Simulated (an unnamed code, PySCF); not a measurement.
Gas-phase reaction (SMILES): [CH3][Sn]([CH3])([CH3])[CH3] + [H][H] (H2) -> [CH3][SnH]([CH3])[CH3] + C (CH4); hydrogen cleaves one Sn-C bond, a model of a ligand-exchange step.

Structures are relaxed separately at B3LYP-D3(BJ)/def2-TZVP in the unnamed code. Cores are frozen in the correlated levels unless marked. Spin-orbit coupling is left out. Frozen are the shells of the preceding noble gas and the d and f shells that filled before the atom's block. Past Kr the def2 sets carry scalar-relativistic core potentials. CBS(X,Y): correlation extrapolated as X^-3; Hartree-Fock from the larger set. Thermal terms are rigid-rotor harmonic-oscillator values from B3LYP-D3(BJ) frequencies (unnamed code or PySCF) at 298.15 K and 1 atm. 1 Eh = 627.5095 kcal/mol.

```
species                       E, CCSD(T)/CBS(def2-TZVPPD,def2-QZVPPD) (unnamed code) (Eh)  E, PBE0-D4/def2-TZVPD (unnamed code + dftd4) (Eh)  H - E (Eh)
----------------------------  -----------------------------------------------------  -------------------------------------------  ----------
[CH3][Sn]([CH3])([CH3])[CH3]                                             -372.88794                                   -373.82302     0.15496
[H][H] (H2)                                                                -1.17452                                     -1.16831     0.01336
[CH3][SnH]([CH3])[CH3]                                                   -333.62007                                   -334.53348     0.12385
C (CH4)                                                                   -40.45806                                    -40.47492     0.04840
```

Q: Work out ΔE and ΔH at 298.15 K at the first level, then ΔH at the second.

A: 
1. ΔE = [(-333.62007) + (-40.45806)] - [(-372.88794) + (-1.17452)] = -0.01567 Eh = -9.8 kcal/mol at CCSD(T)/CBS(def2-TZVPPD,def2-QZVPPD).
2. The terms H - E add up to 0.00393 Eh, so ΔH = (-0.01567 + (0.00393))×627.5095 = -7.4 kcal/mol.
3. At PBE0-D4/def2-TZVPD the same steps give ΔE = -10.7 and ΔH = -8.2 kcal/mol, a shift of -0.8 from the first level.
4. These values are not checked against measurement here, since the tables used lack a sound gas-phase enthalpy of formation for at least one species.
